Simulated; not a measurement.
Saddle point of C2H8AlN, closed shell (CH₅Al ([CH3][AlH2]) + CH₃N ([CH2][NH]) → C₂H₈AlN ([CH3][CH2][NH][AlH2]); bonds formed: C2–C6; dative contacts that become bonds: Al1–N5; bonds broken: Al1–C2), PBE0-D4/def2-TZVP structure:

```csv
atom,x (Å),y (Å),z (Å)
Al1,0.1640,-1.0765,0.6717
C2,1.0901,0.6442,-0.2175
H3,0.6239,-2.3624,-0.1335
H4,0.3867,-0.8085,2.2197
N5,-1.6225,-0.4882,0.2404
C6,-0.9980,0.2830,-0.6577
H7,1.1893,0.9609,-1.2538
H8,1.0496,1.5131,0.4389
H9,2.0229,0.1011,0.0068
H10,-2.0126,0.0635,0.9982
H11,-0.7429,-0.1888,-1.6038
H12,-1.1504,1.3587,-0.7095
```

Energies are electronic, without zero-point energy. Barriers and step energies count from the start structure reached by relaxing down the imaginary mode; all methods use the PBE0-D4 structures, on which another method's saddle can fall below an end. Computed with an electronic-structure code (basis: def2-TZVPP, with def2-QZVPP for the basis limit); correlated methods freeze the cores. B3LYP uses VWN-RPA correlation. Extrapolation: Hartree–Fock as exp(−7.88 √X), correlation as X^−2.97.

| method | barrier (kJ/mol) | step energy (kJ/mol) |
| --- | --- | --- |
| SPW92 | 78.8 | -88.1 |
| PBE-D4 | 93.8 | -69.1 |
| BLYP-D4 | 111.3 | -59.4 |
| r2SCAN-D4 | 97.0 | -68.5 |
| B97M-V | ? | -65.7 |
| PBE0-D4 | 103.6 | -77.4 |
| B3LYP-D4 | ? | -67.0 |
| r2SCAN0-D4 | 105.5 | -76.1 |
| BHLYP-D4 | ? | -73.2 |
| CAM-B3LYP-D4 | 125.4 | -74.4 |
| wB97X-V | 119.9 | -75.4 |
| wB97M-V | 117.6 | -70.6 |
| B2PLYP | 120.7 | -70.7 |
| PBE-QIDH | 111.6 | -82.4 |
| RPA on PBE | 114.9 | -69.3 |
| HF | 165.9 | -64.8 |
| MP2 | 117.7 | -78.5 |
| CCSD | 133.7 | -69.5 |
| CCSD(T) | 124.4 | -66.9 |

Fill in the withheld barriers. (An estimate is asked for; the value comes from the calculation.)

The calculation gives: BHLYP-D4 132.3; B97M-V 114.5; B3LYP-D4 118.5 kJ/mol. Each is the energy of the saddle less that of the start structure, by the same method.

For comparison, the barrier by CCSD(T) at an estimated basis limit (MP2 extrapolated from triple and quadruple zeta, plus CCSD(T) − MP2 in triple zeta) is 121.9 kJ/mol.

T1 diagnostic: at most 0.016.

Labels in which every atom is bracketed show which atoms are joined, not bond orders.

For scale, one of the runs: CCSD(T)/def2-TZVPP, 247 basis functions, launched by `dft run in.yaml --threads 4 --pin off --events-out ev --progress --plain --max-ram 9574MiB`. Hardware: 4 CPU threads of an Arm Neoverse V2, shared host. Wall time 78 s; peak host memory 5 GiB.
